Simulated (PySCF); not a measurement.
Two species compared at the same levels of theory.

First species: C₂H₄BFO₂.
Geometry (PBE0-D3(BJ)/def2-SVP, Å), atoms numbered from 1 in this order:
```xyz
10
C2H4BFO2 angstrom
C     -1.5515   -0.6149   -0.2412
C     -1.1165    0.4277    0.4650
O      0.1650    0.7653    0.7627
B      1.3201    0.1157    0.4760
O      1.3767   -1.0564   -0.1959
F      2.4417    0.7017    0.8951
H     -2.6274   -0.7258   -0.3845
H     -0.8816   -1.3552   -0.6778
H     -1.8101    1.1572    0.8939
H      2.2808   -1.3692   -0.3042
```

Second species: C6H14OSi.
InChI=1S/C6H14OSi/c1-2-6-5-8-4-3-7-6/h6H,2-5,8H2,1H3/t6-/m0/s1

Levels: PBE0/def2-SVPD for HOMO energy, LUMO energy, HOMO–LUMO gap and static isotropic polarisability; TDDFT PBE0/def2-SVPD for lowest singlet excitation; TDA PBE0/def2-SVPD for lowest triplet excitation (Tamm–Dancoff); ΔSCF PBE0/def2-SVPD for vertical ionisation energy. Geometries: PBE0-D3(BJ)/def2-SVP. Each structure is a single optimised conformer of the isolated species, non-relativistic unless stated. Electronic properties by PySCF.

The conformers computed, where there is a choice (atom-mapped SMILES and torsion angles):
- `[CH2:1]=[CH:2][O:3][B:4]([OH:5])[F:6]`: C1–C2–O3–B4 -3°, C2–O3–B4–O5 0°, H–O5–B4–O3 180°

The conformers of `CC[C@H]1C[SiH2]CCO1` aren't listed.

```json
{"property": "HOMO energy", "column X": "-7.39 eV", "column Y": "-7.30 eV"}
{"property": "LUMO energy", "column X": "0.64 eV", "column Y": "-0.01 eV"}
{"property": "HOMO–LUMO gap", "column X": "8.03 eV", "column Y": "7.29 eV"}
{"property": "lowest singlet excitation", "column X": "6.96 eV", "column Y": "6.32 eV"}
{"property": "lowest triplet excitation (Tamm–Dancoff)", "column X": "6.80 eV", "column Y": "4.25 eV"}
{"property": "static isotropic polarisability", "column X": "102.1 au", "column Y": "46.4 au"}
{"property": "vertical ionisation energy", "column X": "9.23 eV", "column Y": "9.61 eV"}
```

Problem. Which column belongs to which species?

Solution. Column X is the second species and column Y the first. The first has 10 atoms and 46 electrons, the second 22 and 72.

Problem. How does each property change from the first species to the second?

Solution. HOMO energy -0.09 eV; LUMO energy +0.65 eV; HOMO–LUMO gap +0.74 eV; lowest singlet excitation +0.64 eV; lowest triplet excitation (Tamm–Dancoff) +2.55 eV; static isotropic polarisability +55.7 au; vertical ionisation energy -0.38 eV.

On the first: The principal polarisabilities are 33.3, 48.0 and 57.8 au; their mean is the isotropic value. The ΔSCF ionisation energy exceeds −ε(HOMO) by 2.31 eV with PBE0.

On the second: The principal polarisabilities are 87.8, 101.1 and 117.4 au; their mean is the isotropic value. The vertical singlet–triplet gap S1 − T1 is 0.16 eV (TDDFT singlet less Tamm–Dancoff triplet; S1: HOMO→LUMO, weight 0.96; T1: HOMO→LUMO, weight 0.93).

Of two timed runs behind this (TDDFT PBE0/def2-SVPD; inputs of 10 to 22 atoms), the shorter needed 32 s of wall time and the longer 12 min, on one thread of Arm Neoverse N1 (where recorded). Some hosts were shared, so the times are rough.
